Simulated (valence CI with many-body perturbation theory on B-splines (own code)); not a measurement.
**E1 transitions of Cn LXXXI**

Method: relativistic CI+MBPT: four valence electrons over a frozen Dirac-Fock core [Ar] 3d10, a basis of 11 s, 11 p, 9 d, 7 f, 5 g, 2 h, 1 i functions for each j, with the one-electron correlation potential Σ1 (screened to all orders), the two-electron term Σ2, the three-electron term Σ3, Breit, model QED; selected single and double excitations, second order for the rest (own B-spline code, finite nucleus).

The last digits are not significant, and no measured levels were compared; by estimate large intervals hold to a few tenths of a per cent, small ones and those within an open d or f shell to about a per cent. The start configuration was taken from a lighter ion of the sequence.

Lines 151 to 200 of 264 in falling wavelength, among levels below 2695.8 eV, chosen from the strongest by gf and those to the six lowest levels. Wavelengths and rates use the calculated energies. Electric multipoles are in the length gauge, E1 and E2 with the static RPA response of the core. Weak lines are less certain than strong ones. Lines between different terms over intervals too small for the method are left out, as are lines whose strength nearly cancels. The highest levels of a list are the least certain.

Levels are named by their leading jj configuration (3d3/2^4 stands for four electrons in 3d with j = 3/2), which in mixed levels can hold well under half, so a name can repeat and another be missing. Letters in brackets count levels of one name in rising energy.

```tsv
λ vac (nm)	Upper	Lower	A (s⁻¹)	S (a.u.)
1.052	(4s 4p1/2 4p3/2 4d3/2) J=2 [d]	(4s^2 4p1/2 4d3/2) J=1	3.33e+13	9.57e-02
1.051	(4p1/2^2 4p3/2^2) J=0	(4s 4p1/2^2 4p3/2) J=1	2.53e+13	1.45e-02
1.050	(4p1/2^2 4p3/2 4d3/2) J=1	(4s 4p1/2^2 4d3/2) J=2	3.81e+12	6.52e-03
1.050	(4s 4p1/2 4p3/2 4d3/2) J=0 [b]	(4s^2 4p1/2 4d3/2) J=1	2.32e+13	1.32e-02
1.049	(4s 4p1/2^2 4p3/2) J=1	(4s^2 4p1/2^2) J=0	1.86e+13	3.17e-02
1.049	(4p1/2^2 4p3/2 4d3/2) J=3	(4s 4p1/2^2 4d3/2) J=2	2.15e+13	8.57e-02
1.049	(4s 4p1/2 4p3/2^2) J=1 [a]	(4s^2 4p1/2 4p3/2) J=2	6.38e+11	1.09e-03
1.049	(4s 4p1/2 4p3/2 4d3/2) J=3 [b]	(4s^2 4p1/2 4d3/2) J=2	1.77e+13	7.06e-02
1.048	(4s 4p1/2 4p3/2^2) J=2 [b]	(4s^2 4p1/2 4p3/2) J=2	3.25e+13	9.24e-02
1.047	(4p1/2^2 4p3/2 4d3/2) J=0	(4s 4p1/2^2 4d3/2) J=1	1.36e+13	7.70e-03
1.047	(4s 4p1/2 4p3/2 4d3/2) J=1 [b]	(4s^2 4p1/2 4d3/2) J=2	1.78e+13	3.02e-02
1.045	(4s 4p1/2 4p3/2^2) J=1 [b]	(4s^2 4p1/2 4p3/2) J=2	2.93e+13	4.96e-02
1.045	(4s 4p1/2 4p3/2 4d5/2) J=2 [c]	(4s^2 4p1/2 4d5/2) J=3	1.86e+13	5.23e-02
1.044	(4s 4p1/2 4p3/2 4d5/2) J=1 [c]	(4s^2 4p1/2 4d5/2) J=2	9.80e+12	1.65e-02
1.044	(4s 4p1/2 4p3/2 4d3/2) J=2 [c]	(4s^2 4p1/2 4d3/2) J=2	2.71e+12	7.61e-03
1.043	(4s 4p1/2 4p3/2 4d3/2) J=1 [c]	(4s^2 4p1/2 4d3/2) J=2	1.67e+13	2.81e-02
1.043	(4p1/2^2 4p3/2^2) J=2	(4s 4p1/2^2 4p3/2) J=2	1.16e+13	3.24e-02
1.043	(4s 4p1/2 4p3/2 4d3/2) J=3 [c]	(4s^2 4p1/2 4d3/2) J=2	1.64e+13	6.43e-02
1.043	(4s 4p1/2 4p3/2 4d5/2) J=3 [d]	(4s^2 4p1/2 4d5/2) J=3	2.03e+13	7.96e-02
1.043	(4p1/2^2 4p3/2 4d3/2) J=1	(4s 4p1/2^2 4d3/2) J=1	1.26e+13	2.12e-02
1.043	(4s 4p1/2 4p3/2^2) J=1 [a]	(4s^2 4p1/2 4p3/2) J=1	2.51e+13	4.21e-02
1.042	(4s 4p1/2 4p3/2 4d5/2) J=2 [c]	(4s^2 4p1/2 4d5/2) J=2	2.69e+12	7.52e-03
1.042	(4s 4p1/2 4p3/2^2) J=2 [b]	(4s^2 4p1/2 4p3/2) J=1	3.92e+11	1.09e-03
1.041	(4s 4p1/2 4p3/2 4d5/2) J=2 [d]	(4s^2 4p1/2 4d5/2) J=3	8.54e+12	2.38e-02
1.039	(4s 4p1/2 4p3/2^2) J=1 [b]	(4s^2 4p1/2 4p3/2) J=1	1.04e+13	1.73e-02
1.038	(4s 4p1/2 4p3/2 4d5/2) J=2 [d]	(4s^2 4p1/2 4d5/2) J=2	1.68e+13	4.64e-02
1.030	(4s 4p1/2 4p3/2 4d3/2) J=1 [a]	(4s 4p1/2^2 4p3/2) J=1	6.48e+08	1.05e-06
1.030	(4s 4p1/2 4p3/2 4d3/2) J=0 [a]	(4s 4p1/2^2 4p3/2) J=1	3.94e+12	2.13e-03
1.029	(4s 4p1/2 4p3/2 4d3/2) J=2 [a]	(4s 4p1/2^2 4p3/2) J=1	1.78e+12	4.79e-03
1.023	(4s 4p1/2 4p3/2 4d3/2) J=1 [d]	(4s^2 4p1/2 4d3/2) J=2	3.98e+11	6.31e-04
1.022	(4s 4p1/2 4p3/2 4d3/2) J=2 [d]	(4s^2 4p1/2 4d3/2) J=2	4.38e+12	1.15e-02
1.010	(4s 4p1/2 4p3/2 4d3/2) J=1 [a]	(4s 4p1/2^2 4p3/2) J=2	4.05e+11	6.18e-04
1.009	(4s 4p1/2 4p3/2 4d3/2) J=2 [a]	(4s 4p1/2^2 4p3/2) J=2	3.10e+12	7.87e-03
1.005	(4s 4p1/2 4d3/2^2) J=2	(4s 4p1/2^2 4d3/2) J=1	1.37e+13	3.43e-02
1.005	(4s 4p1/2 4p3/2 4d3/2) J=3 [a]	(4s 4p1/2^2 4p3/2) J=2	6.44e+11	2.26e-03
1.002	(4s 4p1/2 4p3/2 4d3/2) J=2 [b]	(4s 4p1/2^2 4p3/2) J=1	4.34e+11	1.08e-03
0.9964	(4s 4p1/2 4p3/2 4d3/2) J=1 [b]	(4s 4p1/2^2 4p3/2) J=1	1.33e+12	1.95e-03
0.9940	(4s 4p1/2 4p3/2 4d3/2) J=2 [c]	(4s 4p1/2^2 4p3/2) J=1	1.65e+11	3.99e-04
0.9932	(4s 4p1/2 4p3/2 4d3/2) J=1 [c]	(4s 4p1/2^2 4p3/2) J=1	1.31e+09	1.89e-06
0.9888	(4s^2 4p3/2 4f5/2) J=3	(4s^2 4p1/2 4d5/2) J=3	1.22e+13	4.07e-02
0.9887	(4s^2 4d3/2^2) J=2	(4s^2 4p1/2 4d3/2) J=1	4.85e+13	1.16e-01
0.9871	(4s^2 4d3/2 4d5/2) J=4	(4s^2 4p1/2 4d5/2) J=3	2.55e+13	1.09e-01
0.9868	(4s^2 4p3/2 4f5/2) J=3	(4s^2 4p1/2 4d5/2) J=2	9.96e+12	3.31e-02
0.9826	(4s 4p1/2 4p3/2 4d3/2) J=2 [b]	(4s 4p1/2^2 4p3/2) J=2	5.50e+12	1.29e-02
0.9799	(4s^2 4p3/2 4d3/2) J=2	(4s^2 4p1/2 4p3/2) J=2	3.17e+13	7.36e-02
0.9789	(4s 4p1/2 4p3/2 4d3/2) J=3 [b]	(4s 4p1/2^2 4p3/2) J=2	1.83e+13	5.94e-02
0.9783	(4s^2 4p3/2 4d3/2) J=3	(4s^2 4p1/2 4p3/2) J=2	3.37e+13	1.09e-01
0.9773	(4s 4p1/2 4p3/2 4d3/2) J=1 [b]	(4s 4p1/2^2 4p3/2) J=2	1.83e+13	2.53e-02
0.9770	(4s^2 4p3/2 4d3/2) J=1	(4s^2 4p1/2 4p3/2) J=2	5.38e+12	7.43e-03
0.9754	(4s^2 4d3/2^2) J=0	(4s^2 4p1/2 4d3/2) J=1	8.91e+13	4.08e-02
```

Cost: the run behind this needed 3.8 min of wall time on one thread of Arm Neoverse V1. The host was shared with other jobs.
